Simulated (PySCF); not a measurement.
Computed magnetic data of one metal complex (SC-NEVPT2 in the d shell, PySCF, with spin-orbit coupling):

```
T / K  χT / cm³ K mol⁻¹  μeff / μB
    2             0.353       1.68
    5             0.354       1.68
   10             0.354       1.68
   20             0.355       1.69
   30             0.356       1.69
   50             0.358       1.69
   75             0.361       1.70
  100             0.364       1.71
  150             0.369       1.72
  200             0.374       1.73
  250             0.380       1.74
  300             0.385       1.75
```

Powder magnetisation at 2 K: 0.16 μB at 0.5 T, 0.31 μB at 1 T, 0.56 μB at 2 T, 0.73 μB at 3 T, 0.90 μB at 5 T, 0.95 μB at 7 T.

**Question.** Which of these complexes, all computed at model or optimised geometries, gave the data?
A. [Cu(NCH)3]2+ (d9, trigonal planar)
B. [V(SH)6]2- (d1, octahedral)
C. [TiF4]- (d1, tetrahedral)
D. [Ru(H2O)6]3+ (d5, octahedral)

**Answer.** C. [TiF4]- (d1, tetrahedral) has NEVPT2: 2S+1 = 2, 1.75 μB at 300 K, 1.68 μB at 10 K, 0.95 μB at 7 T. The others: [V(SH)6]2- (d1, octahedral) has NEVPT2: 2S+1 = 2, 1.77 μB at 300 K, 0.38 μB at 10 K, 0.02 μB at 7 T; [Ru(H2O)6]3+ (d5, octahedral) has NEVPT2: 2S+1 = 2, 2.06 μB at 300 K, 1.96 μB at 10 K, 1.11 μB at 7 T; [Cu(NCH)3]2+ (d9, trigonal planar) has NEVPT2: 2S+1 = 2, 3.00 μB at 300 K, 2.87 μB at 10 K, 1.41 μB at 7 T.

The d shell alone is too small an active space for [V(SH)6]2- (an active orbital has only 0.63 squared overlap with the free ion's shell): its levels, fitted parameters, g values and moments show what this model gives and aren't sound predictions.

The d shell alone is too small an active space for [Ru(H2O)6]3+ (an active orbital has only 0.70 squared overlap with the free ion's shell): its levels, fitted parameters, g values and moments show what this model gives and aren't sound predictions.

On [TiF4]-: No frequencies were computed for the optimised geometry.

Time and hardware: 4 timed runs behind this (inputs of 5 to 19 atoms) needed 2.9 to 37 s of wall time each, on one thread of various Arm Neoverse and Intel Xeon processors. The hosts were shared, so the times are rough.
